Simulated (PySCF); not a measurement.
C₄H₇BFN, SMILES CCC1=NCB1F.

Coordinates come from a r2SCAN-D4/def2-SVP optimisation. The structure was generated by enumeration, and PubChem lists no compound with its InChIKey, so it may never have been made. Other conformers were not sampled.

Vertical ionisation energy (IE) and electron affinity (EA) in eV. Rows of orbital energies are one-electron estimates. Where ΔSCF, EOM or ADC give a negative EA the extra electron is unbound and the value depends on the basis.

```
level                                                IE          EA
-------------------------------------------  ----------  ----------
−ε(HOMO), −ε(LUMO), ωB97X/def2-TZVP (PySCF)        9.80       -1.06
−ε(HOMO), −ε(LUMO), PBE/def2-TZVP (PySCF)    (withheld)  (withheld)
```

Task: Some entries are withheld; supply them. (An estimate is asked for; the answer gives what the named calculation found.)

Result: 
- −ε(HOMO), −ε(LUMO), PBE/def2-TZVP (PySCF), IE: 6.05
- −ε(HOMO), −ε(LUMO), PBE/def2-TZVP (PySCF), EA: 2.32
